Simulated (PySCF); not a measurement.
# BiAt⁺ at PBE0

Computed with PBE0; PySCF, scalar-relativistic core potentials, basis sets Bi def2-SVP with ECP60, At def2-SVP with ECP60.

```json
{
 "state": "⁴Π (quartet), unpaired electrons π ↑↑↑, a second solution, started from another occupation",
 "bond length": "3.114 Å",
 "harmonic wavenumber": "106 cm⁻¹",
 "force constant": "0.698 mdyn/Å",
 "rotational constant Be": "0.01660 cm⁻¹",
 "anharmonicity ωexe": "0.257 cm⁻¹",
 "vibration–rotation constant αe": "4.63e-05 cm⁻¹",
 "bond order (Mayer)": "0.72",
 "dipole moment (positive dipole points towards At; it is taken about the centre of mass and depends on that origin)": "-0.65 D"
}
```

These are scalar-relativistic numbers at best; spin–orbit coupling would shift them, the dissociation energy most.
